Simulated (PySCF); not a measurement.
This PySCF input asks for the NMR shieldings of SMILES C1(=O)C=CC(=O)[CH]1[GeH3], C5H6GeO2; the geometry comes from GFN2-xTB.

```python
import basis_set_exchange as bse
import numpy as np
from pyscf import gto, dft
from pyscf.prop import nmr

atoms = """
O    -0.559918   -2.203319    0.827741
C    -0.696275   -1.095513    0.371323
C    -1.594110   -0.692213   -0.740860
C    -1.497810    0.618915   -0.969364
C    -0.523558    1.240898   -0.037081
O    -0.216787    2.405774    0.019977
C     0.052181    0.131917    0.785911
Ge    1.975067   -0.090298    0.297358
H    -2.211194   -1.405961   -1.259407
H    -2.020308    1.196516   -1.712629
H     0.011428    0.322269    1.857996
H     2.689691    1.172695    0.638320
H     2.520223   -1.249160    1.060168
H     2.070694   -0.352993   -1.171576
"""
names = dict.fromkeys(["O", "C", "Ge", "H"], "pcSseg-1")
basis = {el: gto.basis.parse(bse.get_basis(n, elements=[el], fmt="nwchem")) for el, n in names.items()}
mol = gto.M(atom=atoms, basis=basis, charge=0, verbose=0)
mf = dft.RKS(mol, xc="PBE0")
mf.grids.level = 2
mf.grids.alignment = dft.numint.BLKSIZE   # the property module wants whole blocks of grid points
mf.conv_tol = 1e-9
mf.kernel()

calc = nmr.RKS(mf)   # GIAO
C = mf.mo_coeff
Co = C[:, mf.mo_occ > 0]
resp = mf.gen_response(singlet=True, hermi=2)
def vind(x):   # induced exchange potential for any number of trial vectors
    d = np.einsum("pi,xij,qj->xpq", C, 2 * x.reshape(-1, C.shape[1], Co.shape[1]), Co, optimize=True)
    return np.einsum("xpq,pi,qj->xij", resp(d - d.transpose(0, 2, 1)), C, Co, optimize=True).ravel()
mo1, _ = nmr.rhf.solve_mo1(calc, with_cphf=vind)
sigma = calc.kernel(mo1)
for i, s in enumerate(sigma):   # ppm
    print("%2d %-2s %9.2f" % (i, mol.atom_pure_symbol(i), np.trace(s) / 3))
```

Task: Give the expected output.

Result: 
```
 0 O    -355.12
 1 C     -22.80
 2 C      33.03
 3 C      33.05
 4 C     -22.85
 5 O    -355.05
 6 C     142.30
 7 Ge   1525.85
 8 H      24.51
 9 H      24.51
10 H      28.73
11 H      27.77
12 H      27.77
13 H      28.41
```

These numbers come from an equivalent density-fitted implementation of the same equations, which agrees with the script to about 0.01 ppm for H and up to a few tenths of a ppm for heavy atoms, so last digits may differ.

Relativistic effects, spin–orbit coupling among them, are left out; they matter for Ge and for the light atoms bonded to it.

Size and cost of the density-fitted run: 190 basis functions, 74 s wall time on 1 thread of an Arm Neoverse N1, shared host; peak memory 0.85 GiB.
